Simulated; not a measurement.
Reactions of CH₅BO₂, SMILES `OBCO`.

Isolated molecules relaxed with PBE0-D4/def2-TZVP; ΔE leaves out vibrations. CCSD(T)/CBS is the MP2 limit (def2-TZVPP, def2-QZVPP) plus CCSD(T) − MP2 in def2-TZVPP, frozen cores. This one scheme is used for every species, atoms too. Open shells (•) are unrestricted, without spin–orbit coupling. Spin–orbit coupling would lower the free atoms: a little for B, C, O. For Br outer-core shells are correlated without core-valence functions, so the limit isn't a true one: a few kJ/mol of doubt a bond, and 10 to 20 or more in all where bonds break to atoms. Scalar relativity is left out up to krypton. One conformer a species, not always the lowest. Close contacts that the SMILES don't draw, and that count in the energies: O···B 1.66 Å in `BC(O)O`.

**Question.** Order these by ΔE at CCSD(T)/CBS, lowest first. (Estimate.)
A. `OBCO` + H₂S → `OBS` + CH₃OH
B. `OBCO` + `BO[SiH2]B` → `B[SiH2]BO` + `BOCO`
C. `OBCO` → `BC(O)O`
D. `OBCO` → B• + C• + 5 H• + 2 O•
E. `OBCO` + `[CH3][AlH][CH]=N` → `CBCO` + `N=[CH][AlH][OH]`
F. `OBCO` + HBr → `OCBBr` + H₂O
G. `OBCO` + `NCN` → `NCNCO` + `BO`
H. `OBCO` + `NCS` → `OBNCS` + CH₃OH

**Answer.** H (-1.19 eV), A (-0.68 eV), E (-0.02 eV), G (+0.35 eV), F (+0.49 eV), B (+1.56 eV), C (+2.12 eV), D (+36.26 eV).

Largest T1 diagnostic: 0.016, for `B[SiH2]BO`.

Wall times of runs on species here (2 to 13 atoms): PBE0-D4/def2-TZVPP single point (19 runs), 0.2 to 4.5 s each on 2 to 4 threads; PBE0-D4/def2-TZVP vibrational analysis (17 runs), 0.8 s to 2.4 min each on 2 threads. They ran on various AMD EPYC, Arm Neoverse and Intel Xeon processors (where recorded). Some hosts were shared with other jobs. The program was a development build.
